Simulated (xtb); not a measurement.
xtb input:

```bash
xtb mol.xyz --gfn 1 --sp --chrg -1 --uhf 0
```
mol.xyz:
```
13

C     -2.37177153     0.70374997     0.37420697
C     -1.05047023     0.23159266    -0.18144210
C      0.00601255     0.36556826     0.87957626
C      1.39775716    -0.08708499     0.47801146
Cl     2.29475060     1.13253538    -0.55757043
Cl    -1.29136492    -1.71191428    -0.32845103
H     -2.31384549     1.79385270     0.49925457
H     -3.19842696     0.49933931    -0.31058337
H     -2.65304628     0.27639594     1.36604441
H     -0.22651608    -0.19649516     1.81854892
H      0.04915591     1.42332610     1.16860983
H      1.34656324    -0.99258803    -0.11946158
H      2.04939141    -0.23734527     1.33783667
```

Predict the final energy.

-20.91691 Eh (GFN1-xTB).

It need not be the lowest isomer of its formula. Whether it binds its extra electron was not tested at this geometry.
